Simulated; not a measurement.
Lu2+, configuration [Kr] 4d10 4f14 5s2 5p5.5 6s1 7s0.5 (fractional occupations, a model configuration). Calculated with a radial shooting solver on a logarithmic mesh with Libxc functionals: scalar-relativistic Kohn-Sham, BLYP, spin-unpolarised, spherical densities, point nucleus.

Local quantities along the radius. ELF = 1/(1 + alpha^2) is the electron localisation function; alpha = (tau - tau_W)/tau_unif compares the Pauli kinetic energy density with that of the uniform gas. tau is taken from the large components.

```
   r/bohr * ELF (the largest magnitude, 1, reaches the edge; | marks zero)
0.0008303 |                                                      *
 0.001153 |                                                      *
 0.001587 |                                                      *
 0.002186 |                                                      *
 0.003034 |                                                      *
 0.004179 |                                                      *
 0.005801 |                                                      *
 0.007988 |                                                     *
  0.01109 |                                                    *
  0.01527 |                                             *
  0.02103 |                          *
  0.02919 |                 *
   0.0402 |                            *
  0.05581 |                                        *
  0.07686 |                                *
   0.1058 |                  *
   0.1469 |                                *
   0.2023 |                                      *
   0.2809 |              *
   0.3868 |                             *
   0.5327 |                                     *
   0.7395 |                       *
    1.018 |                     *
    1.414 |                            *
    1.947 |             *
    2.703 |     *
    3.722 | *
    5.125 |*
    7.115 |                                             *
    9.798 |                                                      *
     13.6 |                                                      *
```

On this mesh the ELF has minima near r = 0.029, 0.11, 0.28, 0.87, 2.7, 4.4 bohr, which separate the shells, and maxima near 0.056 (0.74), 0.17 (0.72), 0.53 (0.70), 1.4 (0.53), 3.2 (0.12).

The calculation behind this took 0.22 s (wall time) on one thread of Arm Neoverse N1. The host was shared with other jobs.
